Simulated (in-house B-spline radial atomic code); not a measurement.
Orbital energies and mean radii along the 21-electron series, configuration 1s2 2s2 2p6 3s2 3p6 3d3/2(3). The effective charge is n√(-2ε), a non-relativistic measure. Computed with an all-electron radial atomic-structure program (B-spline basis): Dirac-Hartree-Fock, jj configuration that fills j = l - 1/2 first, finite nuclei.

For ions that NIST doesn't list, the configuration is carried over from the isoelectronic series.

```
  ion    Z  energy of 3d3/2 (Eh)  mean radius of 3d3/2 (bohr)  energy of 2s1/2 (Eh)  mean radius of 2s1/2 (bohr)  energy of 3p3/2 (Eh)  mean radius of 3p3/2 (bohr)  effective charge of 3d3/2
Lr82+  103               -430.24                       0.1087              -1374.51                     0.046754               -446.31                      0.12811                     88.002
Rf83+  104                     ?                            ?                     ?                            ?                     ?                            ?                          ?
Db84+  105               -451.09                      0.10607              -1451.64                     0.045199                -467.6                      0.12512                     90.109
Sg85+  106                     ?                            ?                     ?                            ?                     ?                            ?                          ?
Bh86+  107                     ?                            ?                     ?                            ?                     ?                            ?                          ?
Hs87+  108               -483.38                      0.10232              -1574.75                      0.04294               -500.55                      0.12084                     93.279
Mt88+  109               -494.42                      0.10112              -1617.83                     0.042207               -511.81                      0.11947                     94.337
Ds89+  110               -505.59                     0.099942              -1662.05                     0.041482               -523.21                      0.11813                     95.398
Rg90+  111               -516.91                     0.098786              -1707.51                     0.040763               -534.75                      0.11681                     96.459
Cn91+  112               -528.36                     0.097652              -1754.14                     0.040054               -546.43                      0.11552                     97.522
Fl93+  114               -551.68                     0.095446              -1851.27                     0.038657               -570.21                      0.11301                     99.651
Mc94+  115               -563.55                     0.094373              -1901.91                     0.037968               -582.31                      0.11179                     100.72
Lv95+  116               -575.56                      0.09332              -1953.92                     0.037287               -594.55                      0.11058                     101.78
Ts96+  117               -587.72                     0.092286              -2007.47                     0.036612               -606.94                       0.1094                     102.85
Og97+  118               -600.01                     0.091269              -2062.58                     0.035943               -619.47                      0.10825                     103.92
```

Q: Fill in the row of Rf83+.

A: energy of 3d3/2 (Eh): -440.6; mean radius of 3d3/2 (bohr): 0.10737; energy of 2s1/2 (Eh): -1412.6; mean radius of 2s1/2 (bohr): 0.045971; energy of 3p3/2 (Eh): -456.89; mean radius of 3p3/2 (bohr): 0.1266; effective charge of 3d3/2: 89.055.

Q: Fill in the row of Sg85+.

A: energy of 3d3/2 (Eh): -461.72; mean radius of 3d3/2 (bohr): 0.1048; energy of 2s1/2 (Eh): -1491.64; mean radius of 2s1/2 (bohr): 0.044437; energy of 3p3/2 (Eh): -478.45; mean radius of 3p3/2 (bohr): 0.12366; effective charge of 3d3/2: 91.164.

Q: Fill in the row of Bh86+.

A: energy of 3d3/2 (Eh): -472.48; mean radius of 3d3/2 (bohr): 0.10355; energy of 2s1/2 (Eh): -1532.66; mean radius of 2s1/2 (bohr): 0.043684; energy of 3p3/2 (Eh): -489.43; mean radius of 3p3/2 (bohr): 0.12224; effective charge of 3d3/2: 92.221.

Q: How does the screening of 3d3/2 change?

A: Z less the effective charge goes from 15.00 at Z = 103 to 14.08 at Z = 118.

Time and hardware: 15 timed runs behind this took 0.19 to 0.29 s of wall time each (median 0.25 s), on one thread (processor not recorded).
